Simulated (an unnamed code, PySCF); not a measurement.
Ga(OH)3(OH2) (GaH5O4), SMILES O.[OH][Ga]([OH])[OH] (of its parts, which are bonded in the computed structure), neutral, multiplicity 1. Atoms are numbered in the order given.

```xyz
10

Ga     0.0586     0.2311    -0.0240
O      0.8973    -0.6047    -1.4003
H      1.8560    -0.6339    -1.3357
O      0.5514    -0.2633     1.6337
H      0.4152     0.4219     2.2950
O     -0.7502     1.8101    -0.2190
H     -0.8752     2.0567    -1.1404
O     -1.2875    -1.3745    -0.1905
H     -1.1367    -1.7991     0.6685
H     -0.6943    -1.8312    -0.8177
```

The structure is a stationary point at PBE0-D3(BJ)/def2-SVP. The structure was generated by enumeration; whether it is a known compound was not checked. One conformer was computed; it need not be the lowest.

Two levels are set side by side: PBE-D3(BJ)/def2-SVP (unnamed code) and PBE0-D3(BJ)/def2-SVP (unnamed code). Each level has its own optimised geometry; the coordinates shown are those of the second. Frequencies come from the Hessian of PySCF at each geometry. Differences are taken from unrounded values.

| quantity | PBE0-D3(BJ) | PBE-D3(BJ) | PBE-D3(BJ) minus PBE0-D3(BJ) |
|---|---|---|---|
| mean bond length (Å) | 1.370 | 1.390 | 0.020 |
| bond Ga1–O2 (Å) | 1.816 | 1.847 | 0.031 |
| bond Ga1–O4 (Å) | 1.799 | 1.818 | 0.019 |
| bond Ga1–O6 (Å) | 1.785 | 1.803 | 0.019 |
| bond Ga1–O8 (Å) | 2.102 | 2.144 | 0.042 |
| bond O2–H3 (Å) | 0.961 | 0.974 | 0.013 |
| bond O4–H5 (Å) | 0.962 | 0.974 | 0.012 |
| bond O6–H7 (Å) | 0.962 | 0.975 | 0.013 |
| bond O8–H9 (Å) | 0.970 | 0.982 | 0.012 |
| bond O8–H10 (Å) | 0.977 | 0.997 | 0.020 |
| highest harmonic wavenumber (cm⁻¹) | 3934 | 3748 | -186 |
| mean harmonic wavenumber (cm⁻¹) | 1210 | 1165 | -46 |
| zero-point energy (kcal/mol) | 41.53 | 39.96 | -1.57 |

GGA bonds tend to be longer and softer than those of functionals with exact exchange. Differences between two approximate levels are no errors against the true value.
